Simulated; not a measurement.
Abridged output of a molecular run:

```
Functional definition: HF
2651 factors; integrals over basis functions are off by at most 1.6e-3 eV
mean field evaluation 1: about -40193.4011 eV, gradient 4.5e1 eV
mean field evaluation 2: about -40193.4279 eV, gradient 4.5e1 eV
mean field evaluation 4: about -40199.3495 eV, gradient 6.2e0 eV
mean field evaluation 8: about -40199.4611 eV, gradient 8.3e-2 eV
mean field evaluation 16: about -40199.4234 eV, gradient 1.5e0 eV
mean field -40199.46112882 eV, -1477.3029483106 hartree, gradient 2.5e-6 eV, S^2 0.000000; 0 other end points of the search recorded, 0 dependent functions left out
22 core orbitals not correlated: weight in the atoms' cores, before any rotation towards them, 1.000 or more for the frozen orbitals, at most 0.000 for the correlated occupied ones
reference -40199.46112882 eV, -1477.3029483106 hartree; 39, 39 occupied and 193, 193 virtual orbitals, 2651 factors
second order -43.04266166 eV of doubles, -0.00000000 eV of singles
cycle   1  -44.99237166 eV  change    -1.9e0 eV  update   1.4e-1
cycle   2  -46.09239974 eV  change    -1.1e0 eV  update   4.1e-2
cycle   3  -46.33003420 eV  change   -2.4e-1 eV  update   2.1e-2
cycle   4  -46.32876874 eV  change    1.3e-3 eV  update   5.1e-3
cycle   5  -46.32807645 eV  change    6.9e-4 eV  update   2.7e-3
cycle   6  -46.32855376 eV  change   -4.8e-4 eV  update   1.0e-3
cycle   7  -46.32806849 eV  change    4.9e-4 eV  update   5.0e-4
cycle   8  -46.32801791 eV  change    5.1e-5 eV  update   1.7e-4
cycle   9  -46.32804758 eV  change   -3.0e-5 eV  update   7.7e-5
perturbative correction -1.39367486 eV, -0.0512166063 hartree
Total energy: -40247.18285125 eV, -1479.0566892630 hartree
```

Its atoms:

Z-matrix (Å, degrees):
```
C
C 1 1.512
H 1 1.092 2 111.1
H 1 1.095 2 112.3 3 -121.1
H 1 1.092 2 110.0 3 120.0
N 2 1.454 1 113.4 3 56.4
H 2 1.102 1 109.7 3 -178.3
H 2 1.099 1 109.1 3 -62.4
Sn 6 2.007 2 117.6 1 45.5
C 6 1.450 2 112.1 1 -174.0
Cl 9 2.331 6 113.7 2 43.0
N 9 1.996 6 112.5 2 -77.4
Cl 9 2.337 6 106.9 2 160.1
H 10 1.090 6 111.0 2 -178.4
H 10 1.097 6 109.0 2 63.0
H 10 1.100 6 113.1 2 -56.6
C 12 1.456 9 115.7 6 -46.5
C 12 1.449 9 117.4 6 173.5
C 17 1.519 12 112.5 9 147.3
H 17 1.095 12 108.5 9 27.1
H 17 1.102 12 111.0 9 -89.7
H 18 1.100 12 112.8 9 85.0
H 18 1.092 12 110.4 9 -36.3
H 18 1.095 12 110.4 9 -154.3
H 19 1.093 17 110.1 12 -176.7
H 19 1.092 17 111.9 12 63.9
H 19 1.092 17 110.6 12 -56.7
```

**Question.** Which basis set was used?
A. def2-SVPD
B. def2-SVP
C. def2-QZVPP
D. cc-pV(T+d)Z

**Answer.** B. It gives 254 functions.

**Question.** Write the keys of the input that set method, charge and spin (a neutral closed shell needs none for the last two).

**Answer.** 
```yaml
correlation: {method: ccsd_t}
```

Wall time of a run on this molecule (27 atoms): CCSD(T)/def2-SVP single point, 13 s. It ran on one NVIDIA H100 GPU, with 11 threads of AMD EPYC 7R13. The host was shared, so the time is rough. The program was a development build.
